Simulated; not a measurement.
Input (B2PLYP/def2-TZVPD):

Input:
```yaml
crystal:
  periodic: [false, false, false]
  atoms:
    - {symbol: Fe, position_ang: [0.00000000, 0.00000000, 0.00000000]}
basis:
  gaussian:
    orbitals: def2-TZVPD
hamiltonian:
  xc: {name: B2PLYP}
total_charge: -1
magnetization: {spin_polarized: true, initial_magnetization: 3}
correlation: {electrons: outside_noble_gas}
scf: {lower_state_search: full}
```

End of the output:

```
integrals: 0.01 GiB planned
318 factors; integrals over basis functions are off by at most 8.2e-5 eV
mean field: 0.13 GiB planned
mean field evaluation 1: about -34335.5202 eV, gradient 1.1e2 eV
mean field evaluation 2: about -34336.2396 eV, gradient 1.1e2 eV
mean field evaluation 4: about -34346.1050 eV, gradient 9.5e1 eV
mean field evaluation 8: about -34374.6074 eV, gradient 1.7e1 eV
mean field evaluation 16: about -34375.8604 eV, gradient 1.6e-2 eV
mean field evaluation 32: about -34375.9303 eV, gradient 7.6e-1 eV
mean field evaluation 64: about -34373.1266 eV, gradient 3.9e-5 eV
mean field evaluation 96: about -34376.1821 eV, gradient 1.9e-2 eV
mean field evaluation 128: about -34376.1821 eV, gradient 1.2e-4 eV
mean field evaluation 160: about -34376.1630 eV, gradient 9.3e-1 eV
mean field evaluation 192: about -34355.8193 eV, gradient 8.4e1 eV
mean field evaluation 224: about -34373.1317 eV, gradient 1.4e1 eV
mean field evaluation 256: about -34376.1479 eV, gradient 2.6e-2 eV
mean field evaluation 288: about -34376.1703 eV, gradient 1.3e-1 eV
mean field evaluation 320: about -34376.1648 eV, gradient 4.7e-1 eV
mean field evaluation 352: about -34376.1479 eV, gradient 1.1e-3 eV
mean field -34376.18208719 eV, -1263.3013906911 hartree, gradient 4.6e-6 eV, S^2 4.772550; 19 other end points of the search recorded, 0 dependent functions left out
9 core orbitals not correlated
reference -34376.18217312 eV, -1263.3013938490 hartree; 6, 3 occupied and 33, 36 virtual orbitals, 318 factors
second order -5.03557323 eV of doubles, -0.00000000 eV of singles
Total energy: -34377.54177789 eV, -1263.3513584028 hartree
```

The determinant is spin-contaminated: <S^2> is 4.77 against 3.75 for a pure state. It has one minority-spin electron in a 4p orbital, so the total energy belongs to a broken-symmetry solution, not to the 3d⁷4s² ground configuration of Fe⁻. The search also found a nearly pure quartet (<S^2> 3.77) slightly higher in the mean field, at -34376.148 eV against -34376.182 eV; the second-order step was run only on the lower solution.
